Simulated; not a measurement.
A set of 12 reactions (group exchange), with CCSD(T)/CBS values in kJ/mol:

```tsv
reaction	ΔE
`NC([SiH3])[SeH]` + `CC(O)F` → `CC(O)(F)[SeH]` + `NC[SiH3]`	2.7
`CB([SiH3])BS` + CH₄ → `CBB(C)[SiH3]` + H₂S	100.9
`F[Si](F)(F)BCl` + `CNCO` → `OCNBCl` + `C[Si](F)(F)F`	-253.7
`[OH][Sn]([F])([Cl])[Br]` + CH₄ → `[CH3][Sn]([OH])([F])[Cl]` + HBr	90.0
`B[CH2][SnH2][Cl]` + `CCO[SiH3]` → `BC(C)O[SiH3]` + `[CH3][SnH2][Cl]`	40.9
`CO[CH2][AlH][OH]` + `[Cl][SbH2]` → `[OH][AlH][SbH][Cl]` + `COC`	-88.3
`[SiH3]CC1[SiH2][SiH2]1` + `[CH3][AlH][Cl]` → `[SiH3][CH2][AlH][Cl]` + `CC1[SiH2][SiH2]1`	-15.6
`C[NH][GaH][CH3]` + `[GeH3][Br]` → `[CH3][GeH2][Br]` + `C[NH][GaH2]`	-4.8
`F[SiH](F)/C=C\[SiH3]` + `C1C[SiH2]1` → `[SiH3][SiH]1CC1` + `C=C[SiH](F)F`	-21.6
`CO[BH][ZnH]` + CH₄ → `C[BH][ZnH]` + CH₃OH	152.2
`CO[SiH](C)S` + `CC(=O)C#N` → `C[SiH](S)C#N` + `COC(C)=O`	-4.6
`N[Si](N)(N)Cl` + SiH₄ → `N[Si](N)([SiH3])Cl` + NH₃	69.5
```

Isolated molecules relaxed with PBE0-D4/def2-TZVP; ΔE leaves out vibrations. CCSD(T)/CBS is the MP2 limit (def2-TZVPP, def2-QZVPP) plus CCSD(T) − MP2 in def2-TZVPP, frozen cores. This one scheme is used for every species. DFT in def2-TZVPP. B3LYP here is the variant with VWN-RPA as its local correlation; programs differ in this. Elements past krypton have def2 core potentials. For Br, Ga, Ge, Sb, Se, Sn outer-core shells are correlated without core-valence functions, which leaves a few kJ/mol of doubt a bond. Scalar relativity is left out up to krypton. Each species was taken in one conformer, which may not be the lowest.

(1) Give the mean, mean absolute and largest difference (level minus CCSD(T)/CBS, kJ/mol) for: PBE-D4, r2SCAN-D4, PBE0-D4, ωB97X-V, ωB97M-V, B2PLYP, PBE, r2SCAN, B3LYP, CCSD(T)/def2-TZVPP, HF/def2-QZVPP, MP2/def2-QZVPP, SCS-MP2/def2-QZVPP, CCSD/CBS(def2). (Estimate.)

The largest T1 diagnostic in the set is 0.016, for `CO[BH][ZnH]` (customary mark 0.02).

CCSD(T)/CBS is a level of theory with its own doubt, and the functionals carry their triple-zeta basis error, so these figures describe this set and don't rank the functionals.

## Answers

(1) The program gave:
| level | mean | mean absolute | largest |
| --- | --- | --- | --- |
| PBE-D4 | -1.6 | 4.3 | -18.3 |
| r2SCAN-D4 | -0.9 | 3.2 | -6.3 |
| PBE0-D4 | -2.1 | 3.1 | -10.3 |
| ωB97X-V | -0.6 | 3.1 | 7.2 |
| ωB97M-V | 0.0 | 3.9 | 8.5 |
| B2PLYP | 0.9 | 2.0 | 5.9 |
| PBE | -2.1 | 4.4 | -16.6 |
| r2SCAN | -1.0 | 3.3 | -6.6 |
| B3LYP | 0.6 | 2.7 | 5.6 |
| CCSD(T)/def2-TZVPP | 0.1 | 2.0 | -7.0 |
| HF/def2-QZVPP | 1.5 | 6.5 | 22.9 |
| MP2/def2-QZVPP | 0.7 | 3.1 | -10.2 |
| SCS-MP2/def2-QZVPP | 1.6 | 2.4 | 8.3 |
| CCSD/CBS(def2) | -0.2 | 1.2 | 3.3 |

Wall times of runs on species here (2 to 15 atoms): PBE-D4/def2-TZVPP single point (46 runs), 0.2 to 11 s each on 2 to 4 threads, plus one NVIDIA H100 GPU for 3 of the runs; B97M-V/def2-TZVPP single point (34 runs), 0.55 to 19 s each on 2 to 4 threads; MP2/def2-QZVPP single point (35 runs), 3.3 to 53 s each on 2 to 4 threads, plus one NVIDIA H100 GPU for 3 of the runs; PBE0-D4/def2-TZVP vibrational analysis (34 runs), 1.7 s to 5.2 min each on 2 to 4 threads, plus one NVIDIA H100 GPU for one of the runs. They ran on various AMD EPYC, Arm Neoverse and Intel Xeon processors (where recorded). Some hosts and some GPUs were shared, so the times are rough. The program was a development build.
